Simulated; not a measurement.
All-electron atom: Md33+ in [Xe] 4f14. Calculated with a radial shooting solver on a logarithmic mesh with Libxc functionals: scalar-relativistic Kohn-Sham, PBEsol, spin-polarised, spherical densities, finite nucleus; Fermi nuclear charge, rms radius 5.89 fm (estimated from 0.836 A^(1/3) + 0.57 fm).

Radial electron density D(r) = 4 pi r^2 rho(r):

```
   r/bohr * D(r) (the largest magnitude, 204, reaches the edge; | marks zero)
0.0009576 |        *
 0.001247 |            *
 0.001624 |                *
 0.002097 |                     *
 0.002731 |                          *
 0.003556 |                                *
  0.00463 |                                    *
 0.006029 |                                       *
 0.007788 |                                        *
  0.01014 |                                     *
  0.01321 |                                   *
   0.0172 |                                   *
  0.02239 |                                         *
  0.02892 |                                                  *
  0.03766 |                                                      *
  0.04904 |                                                *
  0.06386 |                                          *
  0.08249 |                                               *
   0.1074 |                                                     *
   0.1399 |                                          *
   0.1821 |                                 *
   0.2371 |                                      *
   0.3063 |                                 *
   0.3989 |                 *
   0.5194 |         *
   0.6763 |    *
   0.8806 |*
    1.138 *
    1.481 *
```

D(r) has 4 maxima, at r = 0.00702, 0.0368, 0.105, 0.253 bohr, and minima at 0.0148, 0.0654, 0.184 bohr, inside which lie 1.81, 10.72, 30.31 electrons.

Time and hardware: the calculation behind this took 0.25 s (wall time) on one thread (processor not recorded).
